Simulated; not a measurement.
Reactions of `C#CCOC`.

Isolated molecules relaxed with PBE0-D4/def2-TZVP; ΔE leaves out vibrations. CBS: MP2 limit from def2 TZ/QZ plus the TZ coupled-cluster correction, frozen cores. This one scheme is used for every species. Functionals use def2-TZVPP. B3LYP here is the variant with VWN-RPA as its local correlation; programs differ in this. Elements past krypton have def2 core potentials. For Ga, Ge, Sb, Se outer-core shells are correlated without core-valence functions, which leaves a few kJ/mol of doubt a bond. Scalar relativity is left out up to krypton. One conformer a species, not always the lowest.

```json
{"reaction": "`C#CCOC` + H₂ → `COC` + `C#C`", "CCSD/CBS(def2) (kJ/mol)": "-49", "B3LYP-D4 (kJ/mol)": "-43", "CCSD(T)/CBS(def2) (kJ/mol)": "-45"}
{"reaction": "`C#CCOC` + `OCF` → `C#CCOCF` + CH₃OH", "CCSD/CBS(def2) (kJ/mol)": "0", "B3LYP-D4 (kJ/mol)": "1", "CCSD(T)/CBS(def2) (kJ/mol)": "0"}
{"reaction": "`C#CCOC` + `C#[C][GaH][CH3]` → `C#[C][Ga]([CH3])[C]#C` + `COC`", "CCSD/CBS(def2) (kJ/mol)": "-72", "B3LYP-D4 (kJ/mol)": "-65", "CCSD(T)/CBS(def2) (kJ/mol)": "-73"}
{"reaction": "`C#CCOC` + `[OH][GeH]([OH])[F]` → `C[O][GeH]([OH])[F]` + `C#CCO`", "CCSD/CBS(def2) (kJ/mol)": "12", "B3LYP-D4 (kJ/mol)": "10", "CCSD(T)/CBS(def2) (kJ/mol)": "12"}
{"reaction": "`C#CCOC` + H₂Se → `C#CC[SeH]` + CH₃OH", "CCSD/CBS(def2) (kJ/mol)": "-31", "B3LYP-D4 (kJ/mol)": "-29", "CCSD(T)/CBS(def2) (kJ/mol)": "-32"}
{"reaction": "`C#CCOC` + `OC1=CC1` → `COC1=CC1` + `C#CCO`", "CCSD/CBS(def2) (kJ/mol)": "-6", "B3LYP-D4 (kJ/mol)": "-7", "CCSD(T)/CBS(def2) (kJ/mol)": "-6"}
{"reaction": "`C#CCOC` + `[GeH3][SbH2]` → `C#[C][GeH2][SbH2]` + `COC`", "CCSD/CBS(def2) (kJ/mol)": "-45", "B3LYP-D4 (kJ/mol)": "-40", "CCSD(T)/CBS(def2) (kJ/mol)": "-46"}
{"reaction": "`C#CCOC` + BH₃ → `BCOC` + `C#C`", "CCSD/CBS(def2) (kJ/mol)": "-33", "B3LYP-D4 (kJ/mol)": "-32", "CCSD(T)/CBS(def2) (kJ/mol)": "-33"}
```

Largest T1 diagnostic: 0.013, for `C#[C][Ga]([CH3])[C]#C`.

Wall-clock times of runs on species here (2 to 11 atoms): PBE0-D4/def2-TZVPP single point (20 runs), 0.05 to 4 s each on 2 to 4 threads; B3LYP-D4/def2-TZVPP single point (20 runs), 0.1 to 6.5 s each on 2 to 4 threads; CCSD(T)/def2-TZVPP single point (20 runs), 0.1 s to 5.7 min each on 2 to 4 threads, plus one NVIDIA H100 GPU for one of the runs; PBE0-D4/def2-TZVP vibrational analysis (17 runs), 0.15 s to 3.9 min each on 2 to 4 threads. They ran on various AMD EPYC and Arm Neoverse processors (where recorded). Some hosts and some GPUs were shared with other jobs. The program was a development build.
